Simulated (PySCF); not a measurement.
Isomers of C5H7N3.

All values: CAM-B3LYP/def2-SVPD (PySCF) at GFN2-xTB geometries, gas phase, one conformer each. Core orbitals are frozen in the response; Δα² is half the sum of the squared differences of the principal polarisabilities.

Question: Rank by polarisability anisotropy Δα, lowest first.
A. `[CH2:1]=[CH:2][c:3]1[n:4][nH:5][n:6][c:7]1[CH3:8]` with C1–C2–C3–N4 0°
B. `[CH2:1]=[CH:2][CH2:3][n:4]1[n:5][cH:6][cH:7][n:8]1` with C1–C2–C3–N4 125°, C2–C3–N4–N5 -101°
C. `[cH:1]1[cH:2][n:3][n:4]([CH:5]2[CH2:6][CH2:7]2)[n:8]1` with N3–N4–C5–C6 145°
D. `[CH2:1]=[CH:2][n:3]1[n:4][cH:5][c:6]([CH3:7])[n:8]1` with C1–C2–N3–N4 180°
E. `[CH2:1]=[CH:2][c:3]1[cH:4][n:5][n:6]([CH3:7])[n:8]1` with C1–C2–C3–C4 180°
F. `[CH2:1]=[CH:2][c:3]1[cH:4][n:5][n:6][n:7]1[CH3:8]` with C1–C2–C3–C4 0°

Answer: C (5.43 Å³), B (5.76 Å³), A (7.23 Å³), F (7.57 Å³), E (7.89 Å³), D (8.66 Å³).

Question: Rank by HOMO energy, highest first.
A. `[CH2:1]=[CH:2][c:3]1[cH:4][n:5][n:6]([CH3:7])[n:8]1` with C1–C2–C3–C4 180°
B. `[CH2:1]=[CH:2][c:3]1[cH:4][n:5][n:6][n:7]1[CH3:8]` with C1–C2–C3–C4 0°
C. `[CH3:1][CH2:2][c:3]1[cH:4][n:5][n:6][n:7][cH:8]1` with C1–C2–C3–C4 -89°
D. `[CH2:1]=[CH:2][CH2:3][n:4]1[n:5][cH:6][cH:7][n:8]1` with C1–C2–C3–N4 125°, C2–C3–N4–N5 -101°

Answer: A (-7.98 eV), B (-8.11 eV), C (-8.40 eV), D (-8.96 eV).

All values together:

```csv
SMILES,μ (D),HOMO (eV),LUMO (eV),α (Å³),Δα (Å³)
C=Cn1ncc(C)n1,0.97,-8.09,0.03,12.20,8.66
C=Cc1cnnn1C,4.76,-8.11,-0.26,12.02,7.57
C=Cc1nncn1C,5.92,-8.02,-0.06,11.90,7.78
C=Nc1ccn(C)n1,2.91,-7.87,0.20,12.15,8.10
C=CCn1nccn1,0.40,-8.96,0.78,11.49,5.76
CCc1cnnnc1,5.94,-8.40,-0.56,11.20,5.09
C=Cc1n[nH]nc1C,0.49,-8.03,0.13,11.89,7.23
C=Cc1cnn(C)n1,0.55,-7.98,0.23,12.09,7.89
C=Cn1cc(C)nn1,4.02,-8.32,-0.03,12.04,8.81
c1cnn(C2CC2)n1,0.62,-8.51,0.99,11.05,5.43
```

Conformers: `[CH2:1]=[CH:2][n:3]1[n:4][cH:5][c:6]([CH3:7])[n:8]1` with C1–C2–N3–N4 180°; `[CH2:1]=[CH:2][c:3]1[cH:4][n:5][n:6][n:7]1[CH3:8]` with C1–C2–C3–C4 0°; `[CH2:1]=[CH:2][c:3]1[n:4][n:5][cH:6][n:7]1[CH3:8]` with C1–C2–C3–N4 0°; `[CH2:1]=[N:2][c:3]1[cH:4][cH:5][n:6]([CH3:7])[n:8]1` with C1–N2–C3–C4 161°; `[CH2:1]=[CH:2][CH2:3][n:4]1[n:5][cH:6][cH:7][n:8]1` with C1–C2–C3–N4 125°, C2–C3–N4–N5 -101°; `[CH3:1][CH2:2][c:3]1[cH:4][n:5][n:6][n:7][cH:8]1` with C1–C2–C3–C4 -89°; `[CH2:1]=[CH:2][c:3]1[n:4][nH:5][n:6][c:7]1[CH3:8]` with C1–C2–C3–N4 0°; `[CH2:1]=[CH:2][c:3]1[cH:4][n:5][n:6]([CH3:7])[n:8]1` with C1–C2–C3–C4 180°; `[CH2:1]=[CH:2][n:3]1[cH:4][c:5]([CH3:6])[n:7][n:8]1` with C1–C2–N3–C4 180°; `[cH:1]1[cH:2][n:3][n:4]([CH:5]2[CH2:6][CH2:7]2)[n:8]1` with N3–N4–C5–C6 145°.

Cost: 10 timed runs behind this (TDDFT CAM-B3LYP/def2-SVPD; inputs of 15 atoms) took 36 s to 2.2 min of wall time each (median 64 s), on one thread of Arm Neoverse V1 or Arm Neoverse V2 (where recorded). Some hosts were shared, so the times are rough.
